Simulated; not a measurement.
`CO[SiH](N)F` + `[SiH3][Al]1[CH2][SiH2]1` → `C[SiH2][Al]1[CH2][SiH2]1` + `N[SiH](O)F`  (formal exchange of groups at a C–O bond)

Calculated with an electronic-structure code (gas phase, PBE0-D4/def2-TZVP geometries, no zero-point term in ΔE). CBS: MP2 limit from def2 TZ/QZ plus the TZ coupled-cluster correction, frozen cores. This one scheme is used for every species. Functionals use def2-TZVPP. Each species was taken in one conformer, which may not be the lowest.

| level | ΔE (kJ/mol) |
| --- | --- |
| r2SCAN | -94.3 |
| MP2/def2-QZVPP | -101.7 |

**Question.** What does CCSD(T)/CBS give? (An estimate is asked.)

**Answer.** The program gave: -95.4 kJ/mol. The listed levels differ from it by 1.1, -6.3 kJ/mol.

Largest T1 diagnostic among the species: 0.014.

In def2-TZVPP, CCSD(T) changes the Hartree–Fock value by −14.4 kJ/mol (the triples alone add −1.5 kJ/mol) and MP2 changes it by −22.2 kJ/mol.

CCSD(T)/CBS has its own doubt, a few kJ/mol and more with outer-core shells, so smaller differences from it don't rank the levels.

Wall-clock times of runs on species here: CCSD(T)/def2-TZVPP single point (4 runs), 3.2 s to 15 min each. They ran on 2 to 4 threads of AMD EPYC 7R13 or Arm Neoverse V1 (where recorded), plus one NVIDIA H100 GPU for one of the runs. Some shared hosts and GPUs; development build.
